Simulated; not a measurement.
Results of a calculation; reference values are marked as such.
Problem. No70+, configuration [Ar] 3d10 4s2 4p2. Level of theory: scalar-relativistic Kohn-Sham, PBE, spin-polarised, spherical densities, finite nucleus; open shells are filled with parallel spins first (spin-orbit coupling, left out, can overturn this in heavy ions); Fermi nuclear charge, rms radius 5.9 fm (estimated from 0.836 A^(1/3) + 0.57 fm) (a radial shooting solver on a logarithmic mesh with Libxc functionals). Some entries of the table are withheld. Estimate them.

orbital  occ.  eigenvalue (Ry)  r(max) (bohr)
1s up       1        -11367.08       0.006633
1s down     1        -11366.81       0.006633
2s up       1        -2489.025        0.04081
2s down     1        -2488.876        0.04081
2p up       3        -2051.464        0.03607
2p down     3        -2051.247        0.03608
3s up       1        -884.7032         0.1156
3s down     1        -884.4642         0.1156
3p up       3        -764.1766         0.1206
3p down     3        -763.9052         0.1206
3d up       5        -680.0165            (1)
3d down     5        -679.7688            (2)
4s up       1        -435.6444         0.2434
4s down     1        -434.4260         0.2432
4p up       2              (3)         0.2592
4p down     0              (4)         0.2591

Solution. 
(1) 3d up r(max) (bohr): 0.09865
(2) 3d down r(max) (bohr): 0.09865
(3) 4p up eigenvalue (Ry): -390.5384
(4) 4p down eigenvalue (Ry): -389.3004

Cost: the calculation behind this took 0.19 s on one thread (processor not recorded).
